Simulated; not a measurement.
Born–Oppenheimer molecular dynamics of Ge₂H₈ (10 atoms, charge 0, multiplicity 1). It starts at the highest image of a converged band. Of that band: A structure lower than the last end lies on the path between it and the top, so the climb from that side starts below the end, which may itself be a saddle point or a shallow side well. Neighbouring images differ by up to 3.2 eV, so the band resolves the path poorly. A vibrational analysis at the climbing image gives one clearly imaginary mode, 1816i cm⁻¹: a first-order saddle point.

Theory: RKS PBE0-D4/def2-SVP.

```yaml
ensemble: NVE (velocity Verlet)
time_step: 0.5 fs
steps_asked: 200
starting_velocities_drawn_for: 300 K
seed: 5564
```

Frames 1 fs apart, positions in Å, forces in eV/Å.

Velocities at 35 fs (Å/ps):

```
Ge 0.21 -0.73 -6.38
Ge -2.08 -0.30 8.36
H 58.57 8.95 -56.82
H -9.56 5.04 -50.22
H -49.09 -18.22 7.85
H -7.21 6.63 11.41
H 10.79 -4.45 34.18
H 31.89 14.21 -19.51
H 48.21 25.81 -121.69
H 51.72 36.39 52.55
```

```xyz
10
Properties=species:S:1:pos:R:3:forces:R:3 time_fs=35 energy_less_start_eV=-2.215 T=2435
Ge -0.069 0.130 -0.279 1.41 0.39 -2.89
Ge -0.399 0.013 2.796 1.86 0.60 0.57
H 0.149 0.461 4.170 -0.74 0.24 0.23
H 0.985 -0.728 2.470 -1.24 -0.04 -0.30
H -0.623 1.181 1.807 0.45 0.23 0.66
H 1.271 -0.579 0.068 -0.33 0.37 -0.09
H -0.028 1.670 -0.245 0.08 -0.17 0.19
H -0.399 -0.167 -1.796 0.31 0.01 0.30
H -1.192 -0.510 0.370 -1.38 -0.76 0.94
H -1.762 -0.585 2.659 -0.41 -0.87 0.39
10
Properties=species:S:1:pos:R:3:forces:R:3 time_fs=36 energy_less_start_eV=-1.843 T=2081
Ge -0.069 0.130 -0.285 3.41 1.60 -3.87
Ge -0.401 0.013 2.804 2.97 0.95 0.09
H 0.205 0.472 4.115 -0.57 0.41 0.73
H 0.969 -0.724 2.419 -1.26 -0.06 -0.23
H -0.670 1.164 1.817 0.47 0.34 0.52
H 1.262 -0.571 0.079 -0.24 0.29 -0.10
H -0.017 1.665 -0.210 0.06 -0.14 0.13
H -0.365 -0.153 -1.815 0.37 0.07 0.27
H -1.153 -0.489 0.254 -3.49 -1.92 2.10
H -1.714 -0.554 2.713 -1.71 -1.53 0.35
10
Properties=species:S:1:pos:R:3:forces:R:3 time_fs=37 energy_less_start_eV=-1.517 T=1772
Ge -0.068 0.129 -0.292 4.60 2.39 -4.19
Ge -0.402 0.013 2.812 3.73 1.22 -0.34
H 0.254 0.486 4.066 -0.38 0.54 1.11
H 0.942 -0.719 2.365 -1.20 -0.11 -0.16
H -0.713 1.150 1.833 0.45 0.43 0.37
H 1.252 -0.560 0.089 -0.10 0.17 -0.07
H -0.005 1.658 -0.174 0.02 -0.11 0.08
H -0.328 -0.138 -1.830 0.41 0.14 0.21
H -1.147 -0.486 0.158 -4.80 -2.64 2.57
H -1.681 -0.537 2.771 -2.74 -2.03 0.42
10
Properties=species:S:1:pos:R:3:forces:R:3 time_fs=38 energy_less_start_eV=-1.627 T=1876
Ge -0.067 0.129 -0.300 3.84 2.10 -3.66
Ge -0.403 0.013 2.821 3.63 1.24 -0.62
H 0.300 0.505 4.029 -0.23 0.59 1.30
H 0.903 -0.716 2.310 -1.05 -0.20 -0.10
H -0.751 1.140 1.853 0.40 0.49 0.24
H 1.240 -0.547 0.099 0.05 0.01 -0.02
H 0.007 1.650 -0.137 -0.04 -0.06 0.04
H -0.287 -0.121 -1.844 0.43 0.19 0.15
H -1.186 -0.508 0.086 -4.13 -2.25 2.12
H -1.675 -0.539 2.833 -2.90 -2.11 0.56
10
Properties=species:S:1:pos:R:3:forces:R:3 time_fs=39 energy_less_start_eV=-2.039 T=2268
Ge -0.065 0.129 -0.308 1.77 1.08 -2.87
Ge -0.404 0.013 2.829 2.61 0.96 -0.62
H 0.344 0.530 4.003 -0.19 0.54 1.24
H 0.854 -0.715 2.254 -0.85 -0.31 -0.05
H -0.785 1.135 1.874 0.31 0.50 0.15
H 1.228 -0.534 0.108 0.21 -0.16 0.05
H 0.018 1.642 -0.100 -0.10 -0.02 0.01
H -0.242 -0.103 -1.856 0.41 0.22 0.12
H -1.263 -0.551 0.034 -2.10 -1.11 1.34
H -1.696 -0.561 2.900 -2.07 -1.71 0.64
10
Properties=species:S:1:pos:R:3:forces:R:3 time_fs=40 energy_less_start_eV=-2.347 T=2564
Ge -0.063 0.129 -0.317 -0.20 0.11 -2.29
Ge -0.404 0.013 2.837 1.20 0.59 -0.31
H 0.386 0.560 3.990 -0.26 0.38 0.99
H 0.797 -0.717 2.197 -0.61 -0.43 -0.02
H -0.817 1.135 1.897 0.22 0.47 0.10
H 1.219 -0.523 0.117 0.34 -0.32 0.12
H 0.029 1.634 -0.062 -0.17 0.02 -0.01
H -0.194 -0.083 -1.867 0.36 0.23 0.10
H -1.360 -0.605 -0.005 -0.13 0.00 0.75
H -1.736 -0.600 2.973 -0.75 -1.05 0.58
10
Properties=species:S:1:pos:R:3:forces:R:3 time_fs=41 energy_less_start_eV=-2.383 T=2601
Ge -0.061 0.130 -0.325 -1.43 -0.50 -1.96
Ge -0.404 0.014 2.845 -0.05 0.30 0.20
H 0.426 0.594 3.986 -0.41 0.14 0.62
H 0.734 -0.723 2.140 -0.37 -0.53 0.00
H -0.846 1.140 1.922 0.13 0.39 0.10
H 1.213 -0.514 0.128 0.40 -0.43 0.16
H 0.038 1.625 -0.025 -0.23 0.03 -0.03
H -0.141 -0.061 -1.877 0.28 0.23 0.09
H -1.459 -0.659 -0.036 1.20 0.73 0.42
H -1.784 -0.648 3.052 0.48 -0.37 0.39
10
Properties=species:S:1:pos:R:3:forces:R:3 time_fs=42 energy_less_start_eV=-2.216 T=2441
Ge -0.059 0.130 -0.334 -1.99 -0.81 -1.73
Ge -0.404 0.014 2.854 -0.89 0.16 0.72
H 0.461 0.628 3.987 -0.58 -0.13 0.24
H 0.667 -0.734 2.083 -0.18 -0.59 0.05
H -0.874 1.148 1.947 0.05 0.29 0.14
H 1.210 -0.510 0.141 0.38 -0.48 0.16
H 0.044 1.617 0.012 -0.28 0.01 -0.07
H -0.086 -0.036 -1.886 0.19 0.22 0.09
H -1.547 -0.706 -0.064 1.94 1.13 0.24
H -1.827 -0.700 3.134 1.35 0.19 0.16
10
Properties=species:S:1:pos:R:3:forces:R:3 time_fs=43 energy_less_start_eV=-1.974 T=2209
Ge -0.057 0.130 -0.344 -2.09 -0.94 -1.54
Ge -0.404 0.015 2.862 -1.36 0.10 1.14
H 0.491 0.662 3.991 -0.71 -0.38 -0.09
H 0.599 -0.750 2.027 -0.07 -0.57 0.14
H -0.901 1.159 1.973 0.00 0.17 0.19
H 1.211 -0.511 0.154 0.27 -0.47 0.10
H 0.048 1.609 0.048 -0.32 -0.02 -0.10
H -0.029 -0.009 -1.894 0.10 0.20 0.08
H -1.617 -0.743 -0.089 2.31 1.32 0.15
H -1.858 -0.751 3.218 1.87 0.59 -0.07
10
Properties=species:S:1:pos:R:3:forces:R:3 time_fs=44 energy_less_start_eV=-1.761 T=2004
Ge -0.056 0.130 -0.353 -1.92 -0.99 -1.35
Ge -0.405 0.015 2.870 -1.56 0.05 1.40
H 0.514 0.692 3.994 -0.79 -0.58 -0.35
H 0.530 -0.772 1.972 -0.04 -0.48 0.30
H -0.929 1.171 2.002 -0.03 0.05 0.24
H 1.215 -0.515 0.169 0.09 -0.41 0.01
H 0.049 1.601 0.084 -0.34 -0.08 -0.15
H 0.029 0.020 -1.902 0.01 0.19 0.07
H -1.665 -0.766 -0.112 2.46 1.39 0.09
H -1.871 -0.795 3.301 2.12 0.86 -0.27
10
Properties=species:S:1:pos:R:3:forces:R:3 time_fs=45 energy_less_start_eV=-1.638 T=1885
Ge -0.055 0.130 -0.363 -1.67 -1.02 -1.16
Ge -0.405 0.015 2.879 -1.61 -0.03 1.48
H 0.530 0.717 3.994 -0.79 -0.73 -0.51
H 0.460 -0.798 1.920 -0.07 -0.32 0.51
H -0.957 1.184 2.032 -0.05 -0.07 0.29
H 1.220 -0.524 0.184 -0.11 -0.32 -0.11
H 0.047 1.593 0.118 -0.35 -0.13 -0.19
H 0.087 0.050 -1.909 -0.07 0.17 0.07
H -1.689 -0.777 -0.135 2.52 1.41 0.05
H -1.863 -0.832 3.382 2.20 1.04 -0.43
10
Properties=species:S:1:pos:R:3:forces:R:3 time_fs=46 energy_less_start_eV=-1.632 T=1880
Ge -0.054 0.129 -0.373 -1.40 -1.04 -0.99
Ge -0.406 0.016 2.888 -1.61 -0.16 1.43
H 0.538 0.734 3.990 -0.73 -0.82 -0.58
H 0.390 -0.828 1.873 -0.11 -0.12 0.74
H -0.985 1.196 2.066 -0.05 -0.17 0.31
H 1.223 -0.536 0.198 -0.31 -0.22 -0.23
H 0.041 1.582 0.150 -0.35 -0.19 -0.23
H 0.144 0.082 -1.915 -0.14 0.16 0.10
H -1.689 -0.774 -0.157 2.53 1.41 0.01
H -1.835 -0.859 3.459 2.15 1.14 -0.55
```

Of the whole run (100 fs, mean temperature of the second half 2547 K): The conserved energy stayed within 1 meV per atom of its start (net change -0.32 meV per atom), so the integration is sound. The kinetic energy rose, since the run started high on the potential surface and went downhill. It ends in pieces (GeH4 + GeH4), so much of that is their flight and rotation, not heat. A run of 0.1 ps of so small a system gives no equilibrium averages. The orbitals stay closed-shell, which can raise the energy where a bond breaks towards radicals; this wasn't checked here.

The run took 9.7 min on 2 threads of Arm Neoverse V1 (shared host), peak memory 0.24 GiB.
